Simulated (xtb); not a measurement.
xtb input (GFN2-xTB):

```bash
xtb mol.xyz --gfn 2 --sp --chrg -1 --uhf 0
```
mol.xyz:
```
4

C     -0.74598462     0.07954784     0.23255547
F      0.73298763    -0.10811036    -0.07052530
H     -0.92133566     1.08748682    -0.22113066
H     -1.19964527    -0.59178060    -0.53947446
```

Output:

```
           -------------------------------------------------
          |                Calculation Setup                |
           -------------------------------------------------

           -------------------------------------------------
          |                 G F N 2 - x T B                 |
           -------------------------------------------------

        Reference                      10.1021/acs.jctc.8b01176
      * Hamiltonian:
        H0-scaling (s, p, d)           1.850000    2.230000    2.230000
        zeta-weighting                 0.500000
      * Dispersion:
        s8                             2.700000
        a1                             0.520000
        a2                             5.000000
        s9                             5.000000
      * Repulsion:
        kExp                           1.500000    1.000000
        rExp                           1.000000
      * Coulomb:
        alpha                          2.000000
        third order                    shell-resolved
        anisotropic                    true
        a3                             3.000000
        a5                             4.000000
        cn-shift                       1.200000
        cn-exp                         4.000000
        max-rad                        5.000000

          ...................................................
          :                      SETUP                      :
          :.................................................:
          :  # basis functions                  10          :
          :  # atomic orbitals                  10          :
          :  # shells                            6          :
          :  # electrons                        14          :
          :  max. iterations                   250          :
          :  Hamiltonian                  GFN2-xTB          :
          :  restarted?                      false          :
          :  GBSA solvation                  false          :
          :  PC potential                    false          :
          :  electronic temp.          300.0000000     K    :
          :  accuracy                    1.0000000          :
          :  -> integral cutoff          0.2500000E+02      :
          :  -> integral neglect         0.1000000E-07      :
          :  -> SCF convergence          0.1000000E-05 Eh   :
          :  -> wf. convergence          0.1000000E-03 e    :
          :  Broyden damping             0.4000000          :
          :  net charge                         -1          :
          :  unpaired electrons                  0          :
          ...................................................

 iter      E             dE          RMSdq      gap      omega  full diag
   1     -8.0035656 -0.800357E+01  0.683E+00    7.40       0.0  T
   2     -8.0119632 -0.839762E-02  0.361E+00    7.48       1.0  T
   3     -8.0127440 -0.780845E-03  0.816E-01    7.42       1.0  T
   4     -8.0128554 -0.111397E-03  0.191E-01    7.40       1.0  T
   5     -8.0128653 -0.983288E-05  0.698E-02    7.42       1.0  T
   6     -8.0128680 -0.275657E-05  0.601E-02    7.42       1.0  T
   7     -8.0128732 -0.513546E-05  0.469E-03    7.42      10.7  T
   8     -8.0128730  0.126038E-06  0.903E-03    7.42       5.5  T
   9     -8.0128732 -0.154629E-06  0.120E-04    7.42     416.4  T
  10     -8.0128732 -0.134133E-10  0.744E-05    7.42     671.8  T

   *** convergence criteria satisfied after 10 iterations ***

         #    Occupation            Energy/Eh            Energy/eV
      -------------------------------------------------------------
         1        2.0000           -0.4760629             -12.9543
         2        2.0000           -0.2782598              -7.5718
         3        2.0000           -0.2051210              -5.5816
         4        2.0000           -0.2006431              -5.4598
         5        2.0000           -0.1793421              -4.8801
         6        2.0000           -0.1481284              -4.0308
         7        2.0000           -0.0451197              -1.2278 (HOMO)
         8                          0.2276033               6.1934 (LUMO)
         9                          0.4288527              11.6697
        10                          0.4415395              12.0149
      -------------------------------------------------------------
                  HL-Gap            0.2727230 Eh            7.4212 eV
             Fermi-level            0.0912418 Eh            2.4828 eV

 SCC (total)                   0 d,  0 h,  0 min,  0.004 sec
 SCC setup                      ...        0 min,  0.000 sec (  2.901%)
 Dispersion                     ...        0 min,  0.000 sec (  1.165%)
 classical contributions        ...        0 min,  0.000 sec (  0.614%)
 integral evaluation            ...        0 min,  0.000 sec (  4.923%)
 iterations                     ...        0 min,  0.003 sec ( 78.303%)
 molecular gradient             ...        0 min,  0.000 sec (  7.816%)
 printout                       ...        0 min,  0.000 sec (  3.889%)

         :::::::::::::::::::::::::::::::::::::::::::::::::::::
         ::                     SUMMARY                     ::
         :::::::::::::::::::::::::::::::::::::::::::::::::::::
         :: total energy              -7.983787332102 Eh    ::
         :: gradient norm              0.016868453359 Eh/a0 ::
         :: HOMO-LUMO gap              7.421170026950 eV    ::
         ::.................................................::
         :: SCC energy                -8.012873186775 Eh    ::
         :: -> isotropic ES            0.178319225882 Eh    ::
         :: -> anisotropic ES         -0.005932419177 Eh    ::
         :: -> anisotropic XC         -0.000002420372 Eh    ::
         :: -> dispersion             -0.001166596163 Eh    ::
         :: repulsion energy           0.029085854673 Eh    ::
         :: add. restraining           0.000000000000 Eh    ::
         :: total charge              -1.000000000000 e     ::
         :::::::::::::::::::::::::::::::::::::::::::::::::::::

           -------------------------------------------------
          |                Property Printout                |
           -------------------------------------------------

    * Orbital Energies and Occupations

         #    Occupation            Energy/Eh            Energy/eV
      -------------------------------------------------------------
         1        2.0000           -0.4760629             -12.9543
         2        2.0000           -0.2782598              -7.5718
         3        2.0000           -0.2051210              -5.5816
         4        2.0000           -0.2006431              -5.4598
         5        2.0000           -0.1793421              -4.8801
         6        2.0000           -0.1481284              -4.0308
         7        2.0000           -0.0451197              -1.2278 (HOMO)
         8                          0.2276033               6.1934 (LUMO)
         9                          0.4288527              11.6697
        10                          0.4415395              12.0149
      -------------------------------------------------------------
                  HL-Gap            0.2727230 Eh            7.4212 eV
             Fermi-level            0.0912418 Eh            2.4828 eV

     #   Z          covCN         q      C6AA      α(0)
     1   6 C        2.602    -0.202    33.343     9.443
     2   9 F        0.763    -0.477    14.532     4.503
     3   1 H        0.920    -0.161     8.256     4.494
     4   1 H        0.920    -0.161     8.256     4.494

 Mol. C6AA /au·bohr⁶  :        231.457263
 Mol. C8AA /au·bohr⁸  :       4396.833618
 Mol. α(0) /au        :         22.933163

Wiberg/Mayer (AO) data.
largest (>0.10) Wiberg bond orders for each atom
Note: The following floating-point exceptions are signalling: IEEE_DENORMAL
normal termination of xtb

 ---------------------------------------------------------------------------
     #   Z sym  total        # sym  WBO       # sym  WBO       # sym  WBO
 ---------------------------------------------------------------------------
     1   6 C    2.712 --     4 H    0.969     3 H    0.969     2 F    0.774
     2   9 F    0.784 --     1 C    0.774
     3   1 H    0.974 --     1 C    0.969
     4   1 H    0.974 --     1 C    0.969
 ---------------------------------------------------------------------------

Topologies differ in total number of bonds
Writing topology from bond orders to xtbtopo.mol

molecular dipole:
                 x           y           z       tot (Debye)
 q only:        0.268      -0.083       0.206
   full:        0.302       0.028      -0.413       1.304
molecular quadrupole (traceless):
                xx          xy          yy          xz          yz          zz
 q only:       -2.055       0.518       0.532      -0.413      -0.107       1.524
  q+dip:       -3.075       0.500       1.515       1.408      -0.235       1.560
   full:       -2.368       0.394       1.512       1.355      -0.091       0.856

           -------------------------------------------------
          | TOTAL ENERGY               -7.983787332102 Eh   |
          | GRADIENT NORM               0.016868453359 Eh/α |
          | HOMO-LUMO GAP               7.421170026950 eV   |
           -------------------------------------------------

------------------------------------------------------------------------
------------------------------------------------------------------------
 total:
 SCF:
```
